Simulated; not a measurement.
The multiplicity was assumed; other spin states weren't computed.

Computed with r2SCAN-D4/def2-SVP. No frequencies were computed at this level.

Input:
```yaml
crystal:
  periodic: [false, false, false]
  atoms:
    - { symbol: Ti, position_ang: [0.0219, -0.0251, 0.039] }
    - { symbol: C, position_ang: [1.2037, -0.004, 2.0326] }
    - { symbol: H, position_ang: [2.2792, -0.0018, 2.0261] }
    - { symbol: C, position_ang: [0.408, 1.1515, 2.0313] }
    - { symbol: H, position_ang: [0.7088, 2.1793, 2.0242] }
    - { symbol: C, position_ang: [-0.9797, 0.7153, 2.0324] }
    - { symbol: H, position_ang: [-1.848, 1.3492, 2.035] }
    - { symbol: C, position_ang: [-0.9603, -0.7041, 2.0297] }
    - { symbol: H, position_ang: [-1.8594, -1.3448, 2.0541] }
    - { symbol: C, position_ang: [0.372, -1.1508, 2.0448] }
    - { symbol: H, position_ang: [0.7027, -2.1879, 2.0436] }
    - { symbol: C, position_ang: [1.6437, 0.0014, -1.4485] }
    - { symbol: H, position_ang: [2.6996, 0.0107, -1.4648] }
    - { symbol: C, position_ang: [1.005, 1.2826, -1.4482] }
    - { symbol: H, position_ang: [1.6969, 2.1213, -1.4549] }
    - { symbol: C, position_ang: [-0.3632, 1.6099, -1.4477] }
    - { symbol: H, position_ang: [-0.6033, 2.6696, -1.4573] }
    - { symbol: C, position_ang: [-1.4821, 0.7163, -1.4494] }
    - { symbol: H, position_ang: [-2.4571, 1.1756, -1.4529] }
    - { symbol: C, position_ang: [-1.4978, -0.7026, -1.4503] }
    - { symbol: H, position_ang: [-2.4713, -1.1818, -1.4648] }
    - { symbol: C, position_ang: [-0.3551, -1.6152, -1.4644] }
    - { symbol: H, position_ang: [-0.5981, -2.646, -1.4768] }
    - { symbol: C, position_ang: [1.0168, -1.2756, -1.4613] }
    - { symbol: H, position_ang: [1.7172, -2.143, -1.4517] }
basis:
  gaussian: { orbitals: def2-svp }
hamiltonian:
  xc: r2scan
  dispersion: d4
relax:
  max_steps: 150
```

Output:

```
Functional definition: r2SCAN
2972 factors; their error is unknown
mean field evaluation 1: about -35712.8250 eV, gradient 9.3e1 eV
mean field evaluation 2: about -35388.0406 eV, gradient 4.1e2 eV
mean field evaluation 4: about -35707.7836 eV, gradient 1.2e2 eV
mean field evaluation 8: about -35736.1129 eV, gradient 1.9e-3 eV
mean field -35736.11290070 eV, -1313.2779262932 hartree, gradient 2.1e-5 eV, S^2 0.000000; 0 other end points of the search recorded, 0 dependent functions left out
reference -35736.11292157 eV, -1313.2779270603 hartree; 53, 53 occupied and 206, 206 virtual orbitals, 2972 factors
relax step   1: F+E_penalty+E_count = -35736.35735573 eV  Δ(F+E_penalty+E_count) = +0.000e0 eV  max|allowed force component| = 2.046e0 eV/Å  Δτ_max = 0.0000 Å  (45 SCF iters, accepted)
these checks for a lower state are left out or cut short: starts, cluster_reference, orbital_swaps, neighbouring_geometries, increment
2972 factors; their error is unknown
mean field evaluation 16: about -35736.4040 eV, gradient 4.7e-3 eV
mean field -35736.40403972 eV, -1313.2886254551 hartree, gradient 1.3e-5 eV, S^2 0.000000; 0 other end points of the search recorded, 0 dependent functions left out
reference -35736.40405881 eV, -1313.2886261566 hartree; 53, 53 occupied and 206, 206 virtual orbitals, 2972 factors
relax step   2: F+E_penalty+E_count = -35736.65189741 eV  Δ(F+E_penalty+E_count) = -2.945e-1 eV  max|allowed force component| = 8.682e-1 eV/Å  Δτ_max = 0.1721 Å  (35 SCF iters, accepted)
these checks for a lower state are left out or cut short: starts, cluster_reference, orbital_swaps, neighbouring_geometries, increment
2972 factors; their error is unknown
mean field -35736.44446578 eV, -1313.2901110854 hartree, gradient 1.1e-5 eV, S^2 0.000000; 0 other end points of the search recorded, 0 dependent functions left out
reference -35736.44448504 eV, -1313.2901117932 hartree; 53, 53 occupied and 206, 206 virtual orbitals, 2972 factors
relax step   3: F+E_penalty+E_count = -35736.69248243 eV  Δ(F+E_penalty+E_count) = -4.059e-2 eV  max|allowed force component| = 3.315e-1 eV/Å  Δτ_max = 0.0205 Å  (37 SCF iters, accepted)
these checks for a lower state are left out or cut short: starts, cluster_reference, orbital_swaps, neighbouring_geometries, increment
2972 factors; their error is unknown
mean field evaluation 32: about -35736.4485 eV, gradient 1.1e-5 eV
mean field -35736.44847399 eV, -1313.2902583845 hartree, gradient 1.1e-5 eV, S^2 0.000000; 0 other end points of the search recorded, 0 dependent functions left out
reference -35736.44849323 eV, -1313.2902590913 hartree; 53, 53 occupied and 206, 206 virtual orbitals, 2972 factors
relax step   4: F+E_penalty+E_count = -35736.69658071 eV  Δ(F+E_penalty+E_count) = -4.098e-3 eV  max|allowed force component| = 1.537e-2 eV/Å  Δτ_max = 0.0186 Å  (37 SCF iters, accepted)
these checks for a lower state are left out or cut short: starts, cluster_reference, orbital_swaps, neighbouring_geometries, increment
2972 factors; their error is unknown
mean field -35736.44866371 eV, -1313.2902653566 hartree, gradient 1.1e-5 eV, S^2 0.000000; 0 other end points of the search recorded, 0 dependent functions left out
reference -35736.44868296 eV, -1313.2902660639 hartree; 53, 53 occupied and 206, 206 virtual orbitals, 2972 factors
relax step   5: F+E_penalty+E_count = -35736.69675868 eV  Δ(F+E_penalty+E_count) = -1.780e-4 eV  max|allowed force component| = 4.288e-3 eV/Å  Δτ_max = 0.0097 Å  (37 SCF iters, accepted)
2972 factors; their error is unknown
mean field -35736.44866371 eV, -1313.2902653566 hartree, gradient 1.1e-5 eV, S^2 0.000000; 1 other end points of the search recorded, 0 dependent functions left out
reference -35736.44868296 eV, -1313.2902660639 hartree; 53, 53 occupied and 206, 206 virtual orbitals, 2972 factors
Total energy: -35736.69677793 eV, -1313.2993833858 hartree
Atom 0 at     0.000423    -0.002044    -0.009992 Å, force    -0.000242    -0.000100     0.003344 eV/Å
Atom 1 at     1.214127    -0.005469     1.964347 Å, force    -0.004288     0.000356     0.000733 eV/Å
Atom 2 at     2.304280    -0.010330     1.938515 Å, force     0.001098    -0.000994    -0.001051 eV/Å
Atom 3 at     0.382246     1.150559     1.964023 Å, force    -0.002278    -0.003503     0.001398 eV/Å
Atom 4 at     0.723933     2.185822     1.937916 Å, force     0.000113     0.001221    -0.001417 eV/Å
Atom 5 at    -0.974308     0.716668     1.965920 Å, force     0.002063    -0.001133     0.000936 eV/Å
Atom 6 at    -1.853426     1.361399     1.941325 Å, force    -0.000923     0.001331    -0.001215 eV/Å
Atom 7 at    -0.980929    -0.707555     1.967450 Å, force     0.003563     0.002327    -0.000469 eV/Å
Atom 8 at    -1.865941    -1.344269     1.943937 Å, force    -0.000218    -0.000474    -0.000276 eV/Å
Atom 9 at     0.371588    -1.153788     1.966539 Å, force     0.000465     0.000858     0.000579 eV/Å
Atom 10 at     0.703731    -2.192226     1.943225 Å, force     0.000512    -0.001580    -0.002700 eV/Å
Atom 11 at     1.643992     0.002642    -1.472333 Å, force    -0.002321     0.001180    -0.000701 eV/Å
Atom 12 at     2.727233     0.004004    -1.324183 Å, force     0.000238     0.000147     0.000719 eV/Å
Atom 13 at     1.021954     1.288549    -1.470579 Å, force     0.000171     0.002356     0.000848 eV/Å
Atom 14 at     1.695865     2.135782    -1.316885 Å, force     0.000362     0.000386    -0.000135 eV/Å
Atom 15 at    -0.370482     1.604134    -1.468210 Å, force     0.001571    -0.000217    -0.001323 eV/Å
Atom 16 at    -0.612542     2.658664    -1.309820 Å, force     0.000322     0.000785    -0.002484 eV/Å
Atom 17 at    -1.485830     0.712403    -1.466228 Å, force     0.000209     0.000035     0.000901 eV/Å
Atom 18 at    -2.461751     1.180628    -1.311925 Å, force    -0.000352    -0.000695    -0.000699 eV/Å
Atom 19 at    -1.483636    -0.716196    -1.469151 Å, force     0.000073    -0.000714     0.001561 eV/Å
Atom 20 at    -2.458251    -1.188070    -1.317818 Å, force    -0.000369     0.000596     0.001224 eV/Å
Atom 21 at    -0.365615    -1.604638    -1.474465 Å, force     0.000911     0.001036    -0.000634 eV/Å
Atom 22 at    -0.604576    -2.660627    -1.321251 Å, force    -0.000457    -0.000655    -0.001209 eV/Å
Atom 23 at     1.025859    -1.285050    -1.475504 Å, force    -0.000729    -0.002961     0.002300 eV/Å
Atom 24 at     1.702155    -2.130990    -1.325054 Å, force     0.000507     0.000409    -0.000227 eV/Å
Dipole moment:     0.000633    -0.000814     0.334143 e Å
```

Cost: very roughly 6 core-minutes.
